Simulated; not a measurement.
Np49+, configuration [Kr] 4d6 4f2 (not the ground configuration). All-electron calculation, Dirac Kohn-Sham, PBE, spin-unpolarised, spherical densities, finite nucleus; open shells fill j = l - 1/2 first; Fermi nuclear charge, rms radius 5.7436 fm. Program: a radial shooting solver on a logarithmic mesh with Libxc functionals.

Normalised radial functions P(r) = r R(r) (large component), r in bohr:

r	3d5/2	4s1/2	5s1/2
0.001013	0.0001	0.3301	0.2115
0.001151	0.0001	0.3569	0.2287
0.001308	0.0001	0.3850	0.2466
0.001487	0.0002	0.4140	0.2652
0.00169	0.0003	0.4438	0.2843
0.001905	0.0004	0.4721	0.3024
0.002165	0.0006	0.5022	0.3216
0.002461	0.0008	0.5315	0.3403
0.002797	0.0012	0.5593	0.3580
0.003179	0.0017	0.5844	0.3740
0.003613	0.0024	0.6058	0.3876
0.004074	0.0034	0.6210	0.3972
0.00463	0.0048	0.6304	0.4031
0.005263	0.0069	0.6309	0.4032
0.005981	0.0098	0.6202	0.3961
0.006798	0.0139	0.5960	0.3802
0.007726	0.0197	0.5556	0.3540
0.008781	0.0277	0.4966	0.3158
0.009901	0.0381	0.4225	0.2679
0.01125	0.0531	0.3220	0.2029
0.01279	0.0738	0.1985	0.1234
0.01454	0.1019	0.0531	0.0297
0.01652	0.1398	-0.1114	-0.0760
0.01878	0.1903	-0.2895	-0.1902
0.02117	0.2521	-0.4610	-0.2997
0.02406	0.3372	-0.6369	-0.4116
0.02735	0.4460	-0.7902	-0.5079
0.03108	0.5828	-0.9017	-0.5762
0.03533	0.7512	-0.9506	-0.6030
0.04015	0.9534	-0.9170	-0.5752
0.04527	1.1736	-0.7962	-0.4906
0.05145	1.4376	-0.5657	-0.3343
0.05848	1.7233	-0.2364	-0.1153
0.06646	2.0165	0.1667	0.1481
0.07554	2.2968	0.5981	0.4229
0.08585	2.5383	0.9932	0.6629
0.0968	2.7038	1.2622	0.8085
0.11	2.7887	1.3693	0.8302
0.125	2.7582	1.2355	0.6801
0.1421	2.6030	0.8428	0.3567
0.1615	2.3308	0.2275	-0.0954
0.1836	1.9679	-0.5174	-0.5828
0.2086	1.5559	-1.2569	-0.9766
0.2352	1.1679	-1.8162	-1.1433
0.2674	0.7942	-2.1603	-1.0163
0.3039	0.4924	-2.1940	-0.5629
0.3454	0.2749	-1.9483	0.1257
0.3925	0.1364	-1.5227	0.8703
0.4461	0.0592	-1.0455	1.4628
0.503	0.0236	-0.6493	1.7398
0.5717	0.0075	-0.3389	1.6951
0.6498	0.0020	-0.1504	1.3752
0.7385	0.0004	-0.0557	0.9361
0.8394	0.0001	-0.0168	0.5324
0.954	0.0000	-0.0040	0.2503
1.076	0.0000	-0.0008	0.1022
1.222	0.0000	-0.0001	0.0316
1.389	0.0000	0.0000	0.0076
1.579	0.0000	0.0000	0.0014

3d5/2: eigenvalue -5937.9 eV, 0 radial nodes, <r> = 0.137 bohr, 90 % of the charge inside 0.210 bohr. 4s1/2: eigenvalue -3538.0 eV, 3 radial nodes at r = 0.0152, 0.0632, 0.168 bohr, <r> = 0.295 bohr, 90 % of the charge inside 0.419 bohr. 5s1/2 (empty): eigenvalue -1979.0 eV, 4 radial nodes at r = 0.0151, 0.0620, 0.157, 0.338 bohr, <r> = 0.514 bohr, 90 % of the charge inside 0.714 bohr.

Cost: the run behind this took 0.1 s of wall time on one thread of Arm Neoverse V2. The host was shared with other jobs.
